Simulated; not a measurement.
Input (PBE/def2-TZVP):

Input:
```yaml
crystal:
  periodic: [false, false, false]
  atoms:
    - {symbol: In, position_ang: [-0.19007984, -0.14582765, -0.22191825]}
    - {symbol: O, position_ang: [0.97854845, 0.70336999, 1.21411251]}
    - {symbol: H, position_ang: [1.48552435, 1.51859505, 1.16109393]}
basis:
  gaussian:
    orbitals: def2-TZVP
hamiltonian:
  xc: {name: PBE}
relax: {f_tol: 0.003, max_steps: 100}
```

Output:

```
Functional definition: PBE
integrals: 0.02 GiB planned
583 factors; their error is unknown
mean field: 0.17 GiB planned
mean field evaluation 1: about -7227.6867 eV, gradient 7.4e1 eV
mean field evaluation 2: about -7052.1630 eV, gradient 2.0e2 eV
mean field evaluation 4: about -7236.7106 eV, gradient 1.6e1 eV
mean field evaluation 8: about -7237.1402 eV, gradient 2.1e-1 eV
mean field evaluation 16: about -7237.1354 eV, gradient 5.2e-5 eV
mean field -7237.13538648 eV, -265.9598199466 hartree, gradient 5.2e-5 eV, S^2 0.000000; 0 other end points of the search recorded, 0 dependent functions left out
the calculation of the forces begins
reference -7237.13542813 eV, -265.9598214773 hartree; 15, 15 occupied and 72, 72 virtual orbitals, 583 factors
relax step   1: F+E_penalty+E_count = -7237.13538648 eV  Δ(F+E_penalty+E_count) = +0.000e0 eV  max|allowed force component| = 3.682e-1 eV/Å  Δτ_max = 0.0000 Å  (28 SCF iters, accepted)
these checks for a lower state are left out or cut short: starts, cluster_reference, orbital_swaps, neighbouring_geometries, increment
integrals: 0.02 GiB planned
583 factors; their error is unknown
mean field: 0.17 GiB planned
mean field -7237.13781854 eV, -265.9599093230 hartree, gradient 1.5e-5 eV, S^2 0.000000; 0 other end points of the search recorded, 0 dependent functions left out
the calculation of the forces begins
reference -7237.13786016 eV, -265.9599108528 hartree; 15, 15 occupied and 72, 72 virtual orbitals, 583 factors
relax step   2: F+E_penalty+E_count = -7237.13781854 eV  Δ(F+E_penalty+E_count) = -2.432e-3 eV  max|allowed force component| = 1.003e-1 eV/Å  Δτ_max = 0.0052 Å  (31 SCF iters, accepted)
these checks for a lower state are left out or cut short: starts, cluster_reference, orbital_swaps, neighbouring_geometries, increment
integrals: 0.02 GiB planned
583 factors; their error is unknown
mean field: 0.17 GiB planned
mean field evaluation 32: about -7237.1385 eV, gradient 1.5e-5 eV
mean field -7237.13847315 eV, -265.9599333795 hartree, gradient 1.5e-5 eV, S^2 0.000000; 0 other end points of the search recorded, 0 dependent functions left out
the calculation of the forces begins
reference -7237.13851470 eV, -265.9599349064 hartree; 15, 15 occupied and 72, 72 virtual orbitals, 583 factors
relax step   3: F+E_penalty+E_count = -7237.13847315 eV  Δ(F+E_penalty+E_count) = -6.546e-4 eV  max|allowed force component| = 2.903e-2 eV/Å  Δτ_max = 0.0077 Å  (31 SCF iters, accepted)
these checks for a lower state are left out or cut short: starts, cluster_reference, orbital_swaps, neighbouring_geometries, increment
integrals: 0.02 GiB planned
583 factors; their error is unknown
mean field: 0.17 GiB planned
mean field -7237.13901694 eV, -265.9599533635 hartree, gradient 1.5e-5 eV, S^2 0.000000; 0 other end points of the search recorded, 0 dependent functions left out
the calculation of the forces begins
reference -7237.13905830 eV, -265.9599548836 hartree; 15, 15 occupied and 72, 72 virtual orbitals, 583 factors
relax step   4: F+E_penalty+E_count = -7237.13901694 eV  Δ(F+E_penalty+E_count) = -5.438e-4 eV  max|allowed force component| = 1.709e-2 eV/Å  Δτ_max = 0.0164 Å  (30 SCF iters, accepted)
these checks for a lower state are left out or cut short: starts, cluster_reference, orbital_swaps, neighbouring_geometries, increment
integrals: 0.02 GiB planned
583 factors; their error is unknown
mean field: 0.17 GiB planned
mean field -7237.13901612 eV, -265.9599533334 hartree, gradient 1.7e-5 eV, S^2 0.000000; 0 other end points of the search recorded, 0 dependent functions left out
the calculation of the forces begins
reference -7237.13905745 eV, -265.9599548521 hartree; 15, 15 occupied and 72, 72 virtual orbitals, 583 factors
relax step   5: F+E_penalty+E_count = -7237.13901612 eV  Δ(F+E_penalty+E_count) = +8.199e-7 eV  max|allowed force component| = 1.592e-2 eV/Å  Δτ_max = 0.0024 Å  (32 SCF iters, rejected (line search))
these checks for a lower state are left out or cut short: starts, cluster_reference, orbital_swaps, neighbouring_geometries, increment
integrals: 0.02 GiB planned
583 factors; their error is unknown
mean field: 0.17 GiB planned
mean field -7237.13902964 eV, -265.9599538302 hartree, gradient 1.7e-5 eV, S^2 0.000000; 0 other end points of the search recorded, 0 dependent functions left out
the calculation of the forces begins
reference -7237.13907098 eV, -265.9599553496 hartree; 15, 15 occupied and 72, 72 virtual orbitals, 583 factors
relax step   6: F+E_penalty+E_count = -7237.13902964 eV  Δ(F+E_penalty+E_count) = -1.270e-5 eV  max|allowed force component| = 4.229e-4 eV/Å  Δτ_max = 0.0012 Å  (32 SCF iters, accepted)
integrals: 0.02 GiB planned
583 factors; their error is unknown
mean field: 0.17 GiB planned
mean field evaluation 64: about -7236.7196 eV, gradient 1.6e1 eV
mean field -7237.13902964 eV, -265.9599538302 hartree, gradient 5.6e-5 eV, S^2 0.000000; 1 other end points of the search recorded, 0 dependent functions left out
the calculation of the forces begins
reference -7237.13907098 eV, -265.9599553496 hartree; 15, 15 occupied and 72, 72 virtual orbitals, 583 factors
Total energy: -7237.13907098 eV, -265.9599553496 hartree
Atom 0 at    -0.185526    -0.136028    -0.226141 Å, force     0.000293     0.000337     0.000172 eV/Å
Atom 1 at     0.982307     0.691611     1.240654 Å, force    -0.000100    -0.000321     0.000251 eV/Å
Atom 2 at     1.477211     1.520555     1.138775 Å, force    -0.000192    -0.000016    -0.000423 eV/Å
Dipole moment:    -0.115172     0.076354    -0.383657 e Å
```
